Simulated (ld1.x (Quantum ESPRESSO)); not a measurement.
Scattering properties, ultrasoft potential for tellurium

* Element: Te
* Generator: ld1.x (Quantum ESPRESSO) 7.5
* Type: ultrasoft
* Functional: LDA (PZ)
* Relativity: scalar-relativistic
* Frozen core: [Kr] 4d10
* Valence charge: 6
* Reference configuration: 5s2 5p3 (charge +1)
* Partial waves: 5s (bound): rcut 1.70, rcutus 2.00 bohr; 5s channel at 0.85 Ry: rcut 1.70, rcutus 2.00 bohr; 5p (bound): rcut 1.80, rcutus 2.15 bohr; 5p channel at 2.1 Ry: rcut 1.80, rcutus 2.15 bohr; 5d channel at 0.15 Ry: rcut 1.75, rcutus 2.40 bohr; 5d channel at 0.5 Ry: rcut 1.75, rcutus 2.40 bohr
* Local potential: all-electron potential smoothed inside 1.60 bohr (lloc = -2)
* Core correction: a·sin(br)/r model core inside 1.75 bohr
* Augmentation charge: built from norm-conserving waves at rcut, not smoothed further

The phase is arctan(r·u′/u) with u = r·R(r), unwrapped; energies in Ry, scanned from -4 to 5 Ry. A pole is an energy at which the radial function vanishes at the test radius. The pseudo phase is shifted by a multiple of π to meet the all-electron one at the reference energy, and phase errors are pseudo minus all-electron; the curves can meet again beyond the range given. Levels narrower than the energy grid can be missing from the lists of poles.

```csv
channel,radius (bohr),reference energy (Ry),"poles, all-electron","poles, pseudo",unbroken range about the reference energy with phases within 0.05 rad,phase error 1 Ry above the reference energy (rad)
s,2.60,-1.74,-0.78,-0.78,below 2.9,-0.000
p,2.60,-1.02,0.54,0.53,below 3.8,-0.001
d,2.60,0.15,"-3.70, 2.84","1.36, 3.26",-3.5 to 1.3,-0.018
```

Phases in the d channel:

```csv
E (Ry),all-electron,pseudo
-4.00,1.312,-1.776
-3.76,0.008,-1.783
-3.52,-1.739,-1.791
-3.28,-1.776,-1.800
-3.04,-1.795,-1.810
-2.80,-1.811,-1.822
-2.56,-1.827,-1.836
-2.32,-1.845,-1.851
-2.08,-1.865,-1.870
-1.84,-1.889,-1.893
-1.60,-1.918,-1.921
-1.36,-1.954,-1.956
-1.12,-2.001,-2.002
-0.88,-2.064,-2.065
-0.64,-2.154,-2.154
-0.40,-2.291,-2.291
-0.16,-2.514,-2.514
0.08,-2.884,-2.884
0.32,-3.396,-3.396
0.56,-3.854,-3.854
0.80,-4.146,-4.149
1.04,-4.323,-4.332
1.28,-4.435,-4.489
1.52,-4.512,-7.591
1.76,-4.569,-7.677
2.00,-4.612,-7.725
2.24,-4.647,-7.761
2.48,-4.676,-7.789
2.72,-4.701,-7.813
2.96,-4.724,-7.833
3.20,-4.745,-7.850
3.44,-4.765,-7.866
3.68,-4.784,-7.880
3.92,-4.804,-7.893
4.16,-4.825,-7.906
4.40,-4.848,-7.918
4.64,-4.872,-7.929
4.88,-4.902,-7.941
```

Timing: the calculation behind this took 1.7 s of wall time on one thread (processor not recorded).
